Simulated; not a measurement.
A set of 12 reactions (ligand exchange), with CCSD(T)/CBS values in kJ/mol:

| reaction | ΔE |
| --- | --- |
| `BBO[SiH](C)F` + `OCS` → `BSCO` + `BO[SiH](C)F` | -136.9 |
| `[SiH3]NC(Cl)=[Se]` + `CO[SiH](N)O` → `CO[SiH](N)O[SiH3]` + `NC(Cl)=[Se]` | -57.4 |
| `[NH2][AlH][SiH3]` + `[AlH2][O]CS` → `[AlH2][O]CS[SiH3]` + `[NH2][AlH2]` | -49.6 |
| `C#[C][SnH3]` + H₂Se → `[SeH][SnH3]` + `C#C` | -62.5 |
| `F[SiH2]C#C[SiH2]Cl` + `N[SiH3]` → `[SiH3]N[SiH2]Cl` + `C#C[SiH2]F` | -39.3 |
| `[SnH3]/[CH]=[C]1\[CH2][AlH]1` + CH₃NH₂ → `C[NH][SnH3]` + `C=[C]1[CH2][AlH]1` | 5.0 |
| `C=CCC[SiH3]` + `[OH][GaH][F]` → `[F][GaH][O][SiH3]` + `C=CCC` | -113.6 |
| `C[SiH2]C[SiH2]Cl` + `OCO` → `C[SiH2]OCO` + `C[SiH2]Cl` | -84.6 |
| `O[BH][GeH3]` + `N[SiH](O)O` → `O[SiH](O)[NH][GeH3]` + `BO` | -20.6 |
| `C#[C][AlH][F]` + `[SiH3]S` → `[F][AlH][S][SiH3]` + `C#C` | -59.5 |
| `F[SiH2][O][GeH3]` + `CC(=O)O` → `CC(=O)O[SiH2]F` + `[OH][GeH3]` | 33.0 |
| `N[SiH2][SiH2][SiH3]` + `OB(O)[SiH3]` → `OB([SiH3])O[SiH3]` + `N[SiH2][SiH3]` | -91.4 |

Computed with an electronic-structure code on PBE0-D4/def2-TZVP structures; ΔE is electronic, products minus reactants. CCSD(T)/CBS is the MP2 limit (def2-TZVPP, def2-QZVPP) plus CCSD(T) − MP2 in def2-TZVPP, frozen cores. This one scheme is used for every species. DFT in def2-TZVPP. B3LYP here is the variant with VWN-RPA as its local correlation; programs differ in this. def2 core potentials past Kr. For Ga, Ge, Se, Sn outer-core shells are correlated without core-valence functions, which leaves a few kJ/mol of doubt a bond. Scalar relativity is left out up to krypton. Each species was taken in one conformer, which may not be the lowest. Close contacts that the SMILES don't draw, and that count in the energies: S···Al 2.54 Å in `[AlH2][O]CS`; S···Al 2.50 Å in `[AlH2][O]CS[SiH3]`.

**Question.** Give the mean, mean absolute and largest difference (level minus CCSD(T)/CBS, kJ/mol) for: r2SCAN-D4, PBE0-D4, B3LYP-D4, ωB97M-V, r2SCAN, HF/def2-TZVPP, SCS-MP2/def2-TZVPP, CCSD/def2-TZVPP, CCSD(T)/def2-TZVPP, MP2/def2-QZVPP, SCS-MP2/def2-QZVPP, HF/CBS(def2), MP2/CBS(def2), CCSD/CBS(def2). (Estimate.)

**Answer.** Computed: 
```tsv
level	mean	mean absolute	largest
r2SCAN-D4	0.9	2.6	6.5
PBE0-D4	4.4	5.1	17.3
B3LYP-D4	-0.6	2.3	-5.6
ωB97M-V	-0.6	1.6	-3.7
r2SCAN	1.1	3.0	6.7
HF/def2-TZVPP	-6.9	13.1	-30.9
SCS-MP2/def2-TZVPP	-1.7	5.5	12.1
CCSD/def2-TZVPP	1.0	4.1	11.4
CCSD(T)/def2-TZVPP	1.6	2.6	12.7
MP2/def2-QZVPP	-2.2	3.8	-10.6
SCS-MP2/def2-QZVPP	-2.8	4.9	-11.6
HF/CBS(def2)	-7.7	13.9	-32.4
MP2/CBS(def2)	-2.7	3.7	-12.3
CCSD/CBS(def2)	-0.7	2.3	5.6
```

The largest T1 diagnostic in the set is 0.016, for `NC(Cl)=[Se]` (customary mark 0.02).

CCSD(T)/CBS is a level of theory with its own doubt, and the functionals carry their triple-zeta basis error, so these figures describe this set and don't rank the functionals.

Wall-clock times of runs on species here (3 to 15 atoms): PBE0-D4/def2-TZVPP single point (47 runs), 0.4 to 7.5 s each on 2 to 4 threads, plus one NVIDIA H100 GPU for 3 of the runs; B97M-V/def2-TZVPP single point (36 runs), 0.85 to 17 s each on 2 to 4 threads; MP2/def2-QZVPP single point (36 runs), 4.3 to 45 s each on 2 to 4 threads, plus one NVIDIA H100 GPU for 3 of the runs; PBE0-D4/def2-TZVP vibrational analysis (35 runs), 4.5 s to 4.9 min each on 2 to 4 threads, plus one NVIDIA H100 GPU for one of the runs. They ran on various AMD EPYC, Arm Neoverse and Intel Xeon processors (where recorded). Some hosts and some GPUs were shared with other jobs. The program was a development build.
